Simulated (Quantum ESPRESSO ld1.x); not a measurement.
Question: Species: Pu75+. Configuration: [Ar] 3d1. Method: Dirac Kohn-Sham, revPBE, spin-unpolarised, spherical densities, point nucleus; open shells fill j = l - 1/2 first; computed with ld1.x of Quantum ESPRESSO 7.5.

Spin-orbit splittings of the eigenvalues, e(l+1/2) - e(l-1/2), with zeta = 2 splitting/(2l+1) and mean radii in bohr:

| shell | occ. | splitting (eV) | zeta (eV) | <r> j=l-1/2 | <r> j=l+1/2 |
|---|---|---|---|---|---|
| 2p | 6 | 4325 | 2883 | 0.04381 | 0.05408 |
| 3p | 6 | 1142 | 761.2 | 0.1259 | 0.1418 |
| 3d | 1 | ? | ? | 0.1206 | 0.1253 |

Estimate the 3d splitting.

Answer: 243.4 eV (zeta = 97.34 eV).

Timing: the run behind this took 0.76 s (wall time) on one thread (processor not recorded).
